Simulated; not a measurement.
Reactions of `C=C([SiH3])OC`.

Gas-phase electronic energies from the program, PBE0-D4/def2-TZVP geometries. CCSD(T)/CBS is the MP2 limit (def2-TZVPP, def2-QZVPP) plus CCSD(T) − MP2 in def2-TZVPP, frozen cores. This one scheme is used for every species. DFT in def2-TZVPP. B3LYP here is the variant with VWN-RPA as its local correlation; programs differ in this. def2 core potentials past Kr. For Br, In, Ta outer-core shells are correlated without core-valence functions, which leaves a few kJ/mol of doubt a bond. Scalar relativity is left out up to krypton. One conformer a species, not always the lowest.

```csv
reaction,PBE-D4 (eV),B3LYP-D4 (eV),CCSD(T)/CBS(def2) (eV)
`C=C([SiH3])OC` + `BN=C` → `C=NB[SiH3]` + `C=COC`,-0.12,-0.01,-0.01
`C=C([SiH3])OC` + `[CH3][In]([OH])[F]` → `[CH3][In]([F])[O][SiH3]` + `C=COC`,-0.98,-1.15,-1.18
`C=C([SiH3])OC` + HBr → `C=C(Br)OC` + SiH₄,0.47,0.51,0.55
`C=C([SiH3])OC` + `BC[SiH2]S` → `BC[SiH2]S[SiH3]` + `C=COC`,-0.75,-0.70,-0.72
`C=C([SiH3])OC` + `N=CCF` → `FC/C=N\[SiH3]` + `C=COC`,-0.29,-0.36,-0.31
`C=C([SiH3])OC` + `[NH2][InH][OH]` → `C[NH][InH][OH]` + `C=C(O)[SiH3]`,0.11,0.15,0.12
`C=C([SiH3])OC` + `[O]=[Ta]([OH])([F])[F]` → `C[O][Ta](=[O])([F])[F]` + `C=C(O)[SiH3]`,0.11,0.11,0.13
`C=C([SiH3])OC` + `OCF` → `FCO[SiH3]` + `C=COC`,-0.77,-0.91,-0.90
`C=C([SiH3])OC` + `NBF` → `C=C([SiH3])NBF` + CH₃OH,0.02,0.04,0.00
`C=C([SiH3])OC` + `SS` → `C=C([SiH3])SS` + CH₃OH,-0.26,-0.22,-0.29
```

Largest T1 diagnostic: 0.020, for `[O]=[Ta]([OH])([F])[F]`.

Wall times of runs on species here (2 to 14 atoms): PBE-D4/def2-TZVPP single point (25 runs), 0.45 to 9.1 s each on 2 to 4 threads; CCSD(T)/def2-TZVPP single point (25 runs), 0.89 s to 17 min each on 2 to 4 threads, plus one NVIDIA H100 GPU for 2 of the runs. They ran on various AMD EPYC, Arm Neoverse and Intel Xeon processors (where recorded). Some hosts and some GPUs were shared, so the times are rough. The program was a development build.
